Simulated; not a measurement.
The numbers below are computed, except where a source is named.
Lr0.6+, configuration [Rn] 5f14 7s1.4 7p1 (fractional occupations, a model configuration). Code: a radial shooting solver on a logarithmic mesh with Libxc functionals. Model: scalar-relativistic Kohn-Sham, LDA (Slater exchange, Perdew-Wang correlation), spin-unpolarised, spherical densities, finite nucleus; Fermi nuclear charge, rms radius 5.95 fm (estimated from 0.836 A^(1/3) + 0.57 fm).

X-ray form factor f0, the Fourier transform of the density (f0(0) = 102.4):

| sin(theta)/lambda (1/angstrom) | f0 (electrons) |
|---|---|
| 0.05 | 100.915 |
| 0.1 | 97.402 |
| 0.15 | 93.101 |
| 0.2 | 88.462 |
| 0.25 | 83.662 |
| 0.3 | 78.886 |
| 0.4 | 70.034 |
| 0.5 | 62.569 |
| 0.6 | 56.450 |
| 0.8 | 47.171 |
| 1 | 40.459 |
| 1.25 | 34.178 |
| 1.5 | 29.173 |
| 2 | 21.375 |

Timing: the run behind this took 0.21 s of wall time on one thread (processor not recorded).
